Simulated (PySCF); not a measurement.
An unknown is described by computed data only.

Formula: C7H10O2.

* Rotational structure: rotational constants A, B, C: 4.416, 0.616, 0.545 GHz [GFN2-xTB]
* 1H NMR: chemical shifts (computed TMS as zero) by class: 7.53 (1 H), 6.86 (1 H), 5.91 (1 H), 5.63 (1 H), 2.19 (3 H), 2.00 (3 H) ppm [GIAO PBE0/pcSseg-1]
* Dipole: 2.40 D [PBE0/pcSseg-1]
* 13C NMR: chemical shifts (computed TMS as zero) by class: 171.7 (1 C), 139.4 (1 C), 137.5 (1 C), 131.5 (1 C), 119.2 (1 C), 23.3 (1 C), 22.8 (1 C) ppm [GIAO PBE0/pcSseg-1]
* NMR, other nuclei: isotropic shieldings of nuclei other than C and H, by class: -111 (1 O), 84 (1 O) ppm [GIAO PBE0/pcSseg-1]

Electronic properties: PySCF, gas phase, density fitting. Levels stand in brackets. One conformer (not necessarily the lowest) at the GFN2-xTB geometry, without solvent, vibrations or thermal averaging. GFN2-xTB frequencies show an imaginary mode (29i cm⁻¹), so this geometry is no minimum at that level. Each NMR value is the plain mean over a class of atoms that symmetry, rotation or inversion makes alike.

Problem. Propose a structure and show how it fits.

Solution. Numbering: `[CH3:1]/[CH:2]=[CH:3]/[CH:4]=[CH:5]\[O:6][C:7]([CH3:8])=[O:9]`. Its formula, C7H10O2, gives 3 degrees of unsaturation: 0 rings and 3 π bonds in the structure found. 7 carbons fall into 7 classes; from least to most shielded: ester carbonyl carbon [C7] (171.7 ppm), vinylic carbon bearing oxygen [C5] (139.4 ppm), alkene CH carbon [C2] (137.5 ppm), alkene CH carbon [C3] (131.5 ppm), alkene CH carbon [C4] (119.2 ppm), methyl carbon next to a carbonyl [C8] (23.3 ppm), allylic carbon [C1] (22.8 ppm). Hydrogen classes from least to most shielded: 1 H on a vinylic carbon bearing oxygen, C5 (7.53 ppm), 1 H on an alkene CH carbon, C3 (6.86 ppm), 1 H on an alkene CH carbon, C2 (5.91 ppm), 1 H on an alkene CH carbon, C4 (5.63 ppm), 3 H on a methyl carbon next to a carbonyl, C8 (2.19 ppm), 3 H on an allylic carbon, C1 (2.00 ppm). The other shieldings belong to: -111 ppm, ester carbonyl oxygen [O9]; 84 ppm, ester single-bonded oxygen [O6]. The optimised geometry has point group Cs and is an asymmetric top. Structure: `C/C=C/C=C\OC(C)=O`. Computed isomers that give other values at the same levels: `O=C1CO[C@@H]1C1CCC1` (13C chemical shifts (computed TMS as zero) by class: 213.9 (1 C), 108.1 (1 C), 91.5 (1 C), 37.6 (1 C), 24.0 (1 C), 19.9 (1 C), 17.8 (1 C) ppm); `C=C(C)[C@@H]1C[C@H]1C(=O)O` (13C chemical shifts (computed TMS as zero) by class: 179.7 (1 C), 156.9 (1 C), 109.4 (1 C), 29.5 (1 C), 29.2 (1 C), 29.1 (1 C), 24.5 (1 C) ppm); `C=C[C@@H]1CCOC(=O)C1` (13C chemical shifts (computed TMS as zero) by class: 170.6 (1 C), 150.5 (1 C), 122.0 (1 C), 70.7 (1 C), 45.0 (1 C), 40.3 (1 C), 33.9 (1 C) ppm). The assignments are read from this structure; whether some other isomer fits the data as well wasn't checked.

The values belong to the conformer `[CH3:1]/[CH:2]=[CH:3]/[CH:4]=[CH:5]\[O:6][C:7]([CH3:8])=[O:9]`: C2–C3–C4–C5 180°, C4–C5–O6–C7 180°, C5–O6–C7–C8 180°.

Time and hardware: 4 timed runs behind this (PBE0/pcSseg-1 NMR shielding; inputs of 19 atoms) took 31 to 47 s of wall time each, on one thread of Arm Neoverse V1 or Arm Neoverse V2. The hosts were shared with other jobs.
